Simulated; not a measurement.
Q: The mean radii <r> (bohr) of the occupied orbitals of an atom or ion are listed with their occupations. Calculated with a radial shooting solver on a logarithmic mesh with Libxc functionals: Dirac Kohn-Sham, PBE, spin-unpolarised, spherical densities, point nucleus.

| orbital | occ. | <r> |
|---|---|---|
| 1s1/2 | 2 | 0.01100 |
| 2s1/2 | 2 | 0.04529 |
| 2p1/2 | 2 | 0.03589 |
| 2p3/2 | 4 | 0.04810 |
| 3s1/2 | 2 | 0.1191 |
| 3p1/2 | 2 | 0.1111 |
| 3p3/2 | 4 | 0.1328 |
| 3d3/2 | 4 | 0.1136 |
| 3d5/2 | 6 | 0.1197 |
| 4s1/2 | 2 | 0.2564 |
| 4p1/2 | 2 | 0.2530 |
| 4p3/2 | 4 | 0.2937 |
| 4d3/2 | 4 | 0.2862 |
| 4d5/2 | 6 | 0.2974 |
| 4f5/2 | 6 | 0.2782 |
| 4f7/2 | 8 | 0.2835 |
| 5s1/2 | 2 | 0.5151 |
| 5p1/2 | 2 | 0.5283 |
| 5p3/2 | 4 | 0.6120 |
| 5d3/2 | 4 | 0.6599 |
| 5d5/2 | 6 | 0.6873 |
| 6s1/2 | 2 | 1.110 |
| 6p1/2 | 2 | 1.218 |
| 6p3/2 | 4 | 1.479 |
| 5f5/2 | 6 | 0.8874 |
| 5f7/2 | 8 | 0.9136 |
| 7s1/2 | 1 | 2.771 |
| 6d3/2 | 2 | 2.106 |

Name the element and its charge. Open shells, if any, fill j = l - 1/2 first.

A: Z = 105, dubnium, charge +2: Db2+ in [Rn] 5f14 6d2 7s1. The 1s radius gives Z: for a bare nucleus <r> = (2 gamma + 1)/(2Z) with gamma = sqrt(1 - (Z/c)^2), 0.01088 bohr for Z = 105, and screening makes it slightly larger (0.01100 here). The occupations add up to 103, and the charge is Z minus that.

Timing: the calculation behind this needed 0.22 s on one thread of Arm Neoverse V2. The host was shared with other jobs, which can slow a run.
